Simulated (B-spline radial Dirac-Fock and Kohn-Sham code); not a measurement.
X-ray scattering factor of Ra²¹⁺

System: the Ra²¹⁺ ion, configuration 1s2 2s2 2p6 3s2 3p6 3d10 4s2 4p6 4d10 4f14 5s2 5p5.

Calculated with a radial atomic solver, using Dirac-Fock densities. f₀ is the Fourier transform of the spherical electron density, S the Waller-Hartree incoherent function, and s = sin θ/λ.

```
s (Å⁻¹)      f₀       S
      0  67.000   0.000
   0.05  66.818   0.161
    0.1  66.277   0.634
   0.15  65.394   1.386
    0.2  64.198   2.370
   0.25  62.725   3.534
    0.3  61.017   4.821
   0.35  59.121   6.185
    0.4  57.083   7.588
   0.45  54.949   9.002
    0.5  52.763  10.408
    0.6  48.379  13.160
    0.7  44.164  15.791
    0.8  40.257  18.265
    0.9  36.718  20.558
      1  33.551  22.669
    1.1  30.734  24.620
    1.2  28.235  26.440
    1.4  24.066  29.790
    1.6  20.850  32.857
    1.8  18.423  35.703
      2  16.617  38.354
    2.5  13.698  44.039
      3  11.591  48.255
    3.5   9.666  51.304
      4   8.007  53.619
      5   5.858  56.999
      6   4.843  59.346
```

f₀ starts at the number of electrons, 67, and has fallen to half at s ≈ 1.00 Å⁻¹. The sum of ⟨r²⟩ over the electrons is 9.924 bohr².
